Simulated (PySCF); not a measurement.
In(H)2(Me)(HOMe) (C2H9InO), SMILES CO.[CH3][InH2] (of its parts, which are bonded in the computed structure), neutral, multiplicity 1.

Coordinates come from a PBE0-D3(BJ)/def2-SVP optimisation. The structure was generated by enumeration; whether it is a known compound was not checked. The def2 effective core potentials stand for the cores of In; spin–orbit coupling is left out.

Computed with IEF-PCM-B3LYP/def2-SVP (PySCF 2.14.0).

The values are the electrostatic part of the solvation free energy, E(continuum) − E(gas) at the gas-phase geometry, in a cavity of scaled van der Waals radii (PySCF's table); cavitation and dispersion terms are not included. A continuum can't describe solvent molecules that bind to the metal. In vacuum the orbital gap is 6.30 eV. The dipole moment in vacuum is 3.77 D.

```
solvent         ε  ΔG(elec) (kcal/mol)  dipole (D)  gap (eV)
----------  -----  -------------------  ----------  --------
water       78.36                 -7.5        4.34      6.69
2-propanol  19.26                 -7.0        4.31      6.67
benzene      2.27                 -3.5        4.04      6.51
```
